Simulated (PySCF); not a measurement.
Predicted microwave data (PBE0-D3(BJ)/def2-SVP geometry optimisation, gas phase in PySCF 2.14.0) for one isomer of C7H13FO2:

```
Rotational constants : A = 1850, B = 914.9, C = 682.2 MHz
Dipole components    : |μa| = 1.56 D, |μb| = 1.23 D, |μc| = 0.67 D
Inertial defect      : -84.66 u·Å²
κ                    : -0.60
```

**Question.** Which candidate fits, each taken in the one conformer that was computed?
A. `[CH3:1][CH2:2][O:3][C@@H:4]1[CH2:5][C@H:6]1[C@@H:7]([F:8])[O:9][CH3:10]` with C1–C2–O3–C4 -71°, C2–O3–C4–C5 165°, C5–C6–C7–F8 32°, C6–C7–O9–C10 171°
B. `[CH3:1][O:2][CH:3]([O:4][CH3:5])/[C:6]([CH3:7])=[C:8](\[CH3:9])[F:10]` with C1–O2–C3–O4 170°, O2–C3–O4–C5 -65°, O2–C3–C6–C7 128°
C. `[CH3:1][C@H:2]([F:3])[C:4](=[O:5])[O:6][C:7]([CH3:8])([CH3:9])[CH3:10]` with C1–C2–C4–O5 -63°, C2–C4–O6–C7 180°
D. `[CH3:1][CH2:2][C@@H:3]1[CH2:4][O:5][CH2:6][C@@H:7]([CH2:8][F:9])[O:10]1` with C1–C2–C3–C4 -178°, C6–C7–C8–F9 -65°, C2–C3–C4–O5 -174°, C3–C4–O5–C6 60°, C4–O5–C6–C7 -59°, O5–C6–C7–C8 -72°
E. `[CH3:1][CH2:2][CH2:3][C@@H:4]1[O:5][CH2:6][CH2:7][O:8][C@H:9]1[F:10]` with C1–C2–C3–C4 177°, C2–C3–C4–O5 -63°, C3–C4–O5–C6 179°, C4–O5–C6–C7 58°, O5–C6–C7–O8 -56°, C6–C7–O8–C9 57°

**Answer.** A. It is CCO[C@@H]1C[C@H]1[C@@H](F)OC, an asymmetric top, point group C1. The candidates at the same level (rigid rotor, commonest isotopes):

| SMILES | A (MHz) | B (MHz) | C (MHz) | μa (D) | μb (D) | μc (D) | Δ (u·Å²) | point group | rotor |
| --- | --- | --- | --- | --- | --- | --- | --- | --- | --- |
| CC[C@@H]1COC[C@@H](CF)O1 | 2115 | 892.9 | 700.9 | 1.81 | 0.10 | 0.05 | -83.91 | C1 | asymmetric top |
| C[C@H](F)C(=O)OC(C)(C)C | 2234 | 837.0 | 745.5 | 0.87 | 0.09 | 0.46 | -152.08 | C1 | asymmetric top |
| CCC[C@@H]1OCCO[C@H]1F | 2272 | 813.3 | 630.2 | 0.07 | 1.89 | 0.42 | -41.84 | C1 | asymmetric top |
| CCO[C@@H]1C[C@H]1[C@@H](F)OC | 1850 | 914.9 | 682.2 | 1.56 | 1.23 | 0.67 | -84.66 | C1 | asymmetric top |
| COC(OC)/C(C)=C(\C)F | 1668 | 897.2 | 868.6 | 1.65 | 1.24 | 0.35 | -284.41 | C1 | near-prolate asymmetric top |

`CC[C@@H]1COC[C@@H](CF)O1` has A 14 % too high; `COC(OC)/C(C)=C(\C)F` has C 27 % too high; `C[C@H](F)C(=O)OC(C)(C)C` has A 21 % too high; `CCC[C@@H]1OCCO[C@H]1F` has A 23 % too high. No structure here is proved a minimum.

Run times: 5 timed runs behind this (PBE0-D3(BJ)/def2-SVP geometry optimisation; inputs of 23 atoms) took 3.1 to 6.1 min of wall time each (median 3.6 min), on one thread of Arm Neoverse N1 or Arm Neoverse V2 (where recorded). Some hosts were shared with other jobs.
